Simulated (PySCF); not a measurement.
Calculated molecular-ion clusters (M+•, centroid m/z and relative intensity) of several compounds:

1. 156.0193 (100.0), 157.0227 (5.5), 158.0245 (0.3)
2. 143.0761 (100.0), 144.0777 (12.1), 145.0743 (4.1)
3. 87.1043 (100.0), 88.1073 (5.9)
4. 118.0083 (100.0), 119.0111 (5.3), 120.0050 (5.0)

Lines and terms under 0.3 % are left out. Candidates, as SMILES:
A. `C=CS(=O)(=O)C=C`
B. `FC1=C(C(F)(F)F)COC1`
C. `CCCCCN`
D. `CCNC(=O)[C@@H]1CC[SiH2]1`

Q: Match clusters and compounds, and give each formula.

A: 
1 = B, C5H4F4O, monoisotopic mass of the neutral 156.0198 u; relative to that species, one 13C gives 5.4 % at +1.
2 = D, C6H13NOSi, monoisotopic mass of the neutral 143.0766 u; relative to that species, one 13C gives 6.5 % at +1, one 29Si gives 5.1 % at +1, one 15N gives 0.4 % at +1 and one 30Si gives 3.3 % at +2.
3 = C, C5H13N, monoisotopic mass of the neutral 87.1048 u; relative to that species, one 13C gives 5.4 % at +1 and one 15N gives 0.4 % at +1.
4 = A, C4H6O2S, monoisotopic mass of the neutral 118.0089 u; relative to that species, one 13C gives 4.3 % at +1, one 33S gives 0.8 % at +1, one 34S gives 4.5 % at +2 and one 18O gives 0.4 % at +2.

Q: What is the mean mass of the whole cluster 1, and how does it compare with the molar mass?

A: 156.078 u over all lines, faint ones too (the ion lacks one electron, 0.0005 u); standard atomic weights give 156.078 g/mol for C5H4F4O.

Q: Give the exact less the nominal mass of each, in mDa.

A: C4H6O2S +8.9, C5H4F4O +19.8, C5H13N +104.8, C6H13NOSi +76.6 (neutral, monoisotopic).

Abundances used (%; other tables differ somewhat): 12C 98.93, 13C 1.07; 16O 99.757, 17O 0.038, 18O 0.205; 1H 99.9885, 2H 0.0115; 14N 99.632, 15N 0.368; 28Si 92.2297, 29Si 4.6832, 30Si 3.0872; 32S 94.93, 33S 0.76, 34S 4.29, 36S 0.02.

A cluster can't tell isomers apart.

Cost: 4 timed runs behind this (inputs of 13 to 22 atoms) needed 29 to 54 s of wall time each, on one thread of Arm Neoverse V1 or Intel Xeon Platinum 8488C (where recorded). Some hosts were shared with other jobs.
